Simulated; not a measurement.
# Energy profile

The step: CHClF₂ ([F][CH]([F])[Cl]) + H → CHF₂ ([F][CH][F]) + HCl; bonds formed: Cl1–H5; bonds broken: Cl1–C2 (atoms numbered as in the saddle structure below).

Cl1  (-0.671, 0.884, -0.407)
C2  (0.344, -0.592, 0.236)
F3  (1.403, -0.746, -0.542)
F4  (0.737, -0.327, 1.472)
H5  (-1.498, 2.240, -0.958)
H6  (-0.316, -1.459, 0.198)
(Å)

Electronic energies by CCSD(T) at an estimated basis limit (MP2 extrapolated from triple and quadruple zeta, plus CCSD(T) − MP2 in triple zeta), on PBE0-D4/def2-TZVP structures; CH$_{2}$ClF$_{2}$, doublet; no counterpoise correction; spin–orbit coupling, which lowers free halogen atoms and radicals such as OH and SH, is left out. Computed with an electronic-structure code (basis: def2-TZVPP and def2-QZVPP); correlated methods freeze the cores; orbitals are unrestricted. Extrapolation: Hartree–Fock as exp(−7.88 √X), correlation as X^−2.97.

Q: Give the profile in eV, counted from the separated reactants. (An estimate is asked for; the value comes from the calculation.)

A: Computed:
```json
{"point": "separated: CHClF$_{2}$ (linked as [F][CH]([F])[Cl]; Cl1, C2, F3, F4, H6; singlet) + H (H5; doublet)", "eV": "0.000"}
{"point": "start structure", "eV": "-0.006"}
{"point": "saddle", "eV": "0.447"}
{"point": "end structure", "eV": "-0.892"}
{"point": "separated: HCl (Cl1, H5; singlet) + CHF$_{2}$ (linked as [F][CH][F]; C2, F3, F4, H6; doublet)", "eV": "-0.807"}
```

T1 diagnostic: at most 0.017. ⟨S²⟩ of the unrestricted Hartree–Fock references: 0.75 to 0.82 (a pure state has 0.75). The unrestricted reference is spin-contaminated, which hurts MP2 most.

For scale, one of the runs: CCSD(T)/def2-TZVPP, 163 basis functions, launched by `dft run in.yaml --threads 4 --pin off --events-out ev --progress --plain --max-ram 9574MiB`. Hardware: 4 CPU threads of a Oxide Virtual Turin-like, shared host. Wall time 60 s; peak host memory 3.5 GiB.
